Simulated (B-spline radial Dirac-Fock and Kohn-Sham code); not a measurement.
**Atomic astatine: differential elastic cross section for electrons at 3.66 keV**

These are calculated numbers from a B-spline atomic structure program; the model is relativistic (Dirac) partial waves in the static field of the Dirac-Fock atom with Furness-McCarthy exchange, without polarisation or absorption potentials.

```csv
θ (°),dσ/dΩ (Å²/sr),Sherman function
5,15.1,0.000
10,2.26,0.000
15,0.679,-0.003
20,0.309,-0.008
25,0.168,-0.009
30,0.101,0.002
35,0.0670,0.022
40,0.0473,0.044
45,0.0345,0.056
50,0.0258,0.047
55,0.0198,0.012
60,0.0159,-0.045
65,0.0133,-0.107
70,0.0119,-0.146
75,0.0113,-0.146
80,0.0111,-0.107
85,0.0110,-0.043
90,0.0108,0.031
95,0.0102,0.106
100,0.00912,0.179
105,0.00765,0.248
110,0.00593,0.310
115,0.00428,0.342
120,0.00310,0.266
125,0.00281,0.000
130,0.00381,-0.238
135,0.00636,-0.281
140,0.0106,-0.242
145,0.0163,-0.191
150,0.0232,-0.147
155,0.0308,-0.112
160,0.0384,-0.083
165,0.0453,-0.058
170,0.0508,-0.037
175,0.0543,-0.018
```

The total elastic cross section is 1.74 Å², the first transport cross section 0.190 Å² and the second, weighted with (3/2) sin²θ, 0.213 Å². The mean deflection is ⟨1 − cos θ⟩ = 0.109, and 4.2 % of the collisions scatter beyond 90°.

On this grid of angles the cross section has a minimum near 125°.
